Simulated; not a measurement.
Stretching the Pb1–H2 bond in BrHPb (SMILES [Br][PbH]) (multiplicity 1 held, fragments rigid). Energies count from the point at 1.861 Å.
Geometry at that point (charge 0, multiplicity 1):
```json
[
 {"atom": "Pb", "x (Å)": "-0.4437", "y (Å)": "-0.3661", "z (Å)": "0.5314"},
 {"atom": "H", "x (Å)": "-1.6410", "y (Å)": "-0.9649", "z (Å)": "-0.7610"},
 {"atom": "Br", "x (Å)": "1.0864", "y (Å)": "0.8854", "z (Å)": "-1.2232"}
]
```

R- and RO- levels are restricted; in cc, def2 and unpolarised 6-31G sets they are followed outwards from rest. Active spaces are followed from a long bond inwards. Levels need not reach the same state.

Correlated levels freeze the cores. Filled d and f shells under p-block atoms count as core.

The values were computed with Gaussian orbitals. Values without a source in brackets are computed. In def2 rows elements past Kr take small-core potentials, without spin–orbit coupling.

R-PBE/def2-TZVPP gives 81.35 kcal/mol for the energy at R = 5.954 Å.

Q: Predict the shift from PBE, with its sign, for: R-r2SCAN/def2-TZVPP, R-wB97X-V/def2-TZVPP, R-MP2/def2-TZVPP, R-CCSD(T)/def2-TZVPP, SC-NEVPT2 on CASSCF(2,2)/def2-TZVPP, FIC-MRCISD+Q on CASSCF(2,2)/def2-TZVPP.

A: R-r2SCAN/def2-TZVPP 7.53; R-wB97X-V/def2-TZVPP 40.79; R-MP2/def2-TZVPP 1.64; R-CCSD(T)/def2-TZVPP -39.65; SC-NEVPT2 on CASSCF(2,2)/def2-TZVPP -25.61; FIC-MRCISD+Q on CASSCF(2,2)/def2-TZVPP -22.37 kcal/mol. 3 of 6 lie above PBE; the widest gap is to R-wB97X-V/def2-TZVPP. R-CCSD(T) falls well below both multireference levels because coupled cluster on a closed-shell reference breaks down at so long a bond: its value is a failure of the method, not the bond's true energy.

Doubts at one or more of the structures used: a restricted determinant that unrestricted orbitals would lower (R-PBE/def2-TZVPP, R-r2SCAN/def2-TZVPP, R-wB97X-V/def2-TZVPP, R-MP2/def2-TZVPP, R-CCSD(T)/def2-TZVPP); other coupled-cluster roots lie near (R-CCSD(T)/def2-TZVPP); T1 above 0.05 (R-CCSD(T)/def2-TZVPP).
